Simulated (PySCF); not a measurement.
Bromine oxoborane, BBrO.
InChI=1S/BBrO/c2-1-3

The closed-shell ground state was solved at several levels (PySCF, density fitting, gas phase). Geometry: PBE0-D3(BJ)/def2-TZVP; no solvent, vibrations or thermal averaging. The calculation is non-relativistic and has no spin–orbit coupling, an omission that weighs most on bromine.

| level | basis functions | HOMO (eV) | LUMO (eV) | gap (eV) | dipole (D) |
| --- | --- | --- | --- | --- | --- |
| PBE0/pcSseg-2 | 135 | -9.64 | -0.43 | 9.21 | 2.98 |
| wB97X-D/pcSseg-2 | 135 | -11.48 | 1.40 | 12.88 | 2.99 |
| KT3/pcSseg-2 | 135 | -8.30 | -1.44 | 6.86 | 2.91 |

Task: What might B97-2/pcSseg-2 (135 basis functions) give for the same quantities?

Result: HOMO -9.36 eV, LUMO -0.45 eV, gap 8.91 eV, dipole 2.98 D.

Task: Over all these levels, which gives the widest orbital gap and which the narrowest?

Result: wB97X-D/pcSseg-2 (range-separated hybrid) has the widest, 12.88 eV, and KT3/pcSseg-2 (GGA) the narrowest, 6.86 eV. From the narrowest to the widest the HOMO moves by -3.18 eV and the LUMO by +2.84 eV.

Task: In the pcSseg-2 basis, how does the gap go with the fixed share of exact exchange?

Result: KT3 (0 %) 6.86 eV; B97-2 (21 %) 8.91 eV; PBE0 (25 %) 9.21 eV. Each rise in the share widens the gap here.

Task: How far do the dipole and the HOMO energy spread over the levels?

Result: The dipole runs from 2.91 to 2.99 D (mean 2.97 D) and the HOMO from -11.48 to -8.30 eV.

Wall-clock times with 3 atoms in the input: B97-2/pcSseg-2 NMR shielding, 2.5 s; wB97X-D/pcSseg-2 NMR shielding, 3.4 s; PBE0/pcSseg-2 NMR shielding, 3.5 s; KT3/pcSseg-2 NMR shielding, 4.4 s. They ran on one thread of AMD EPYC 9R45. This isn't a like-for-like benchmark. The hosts were shared with other jobs.
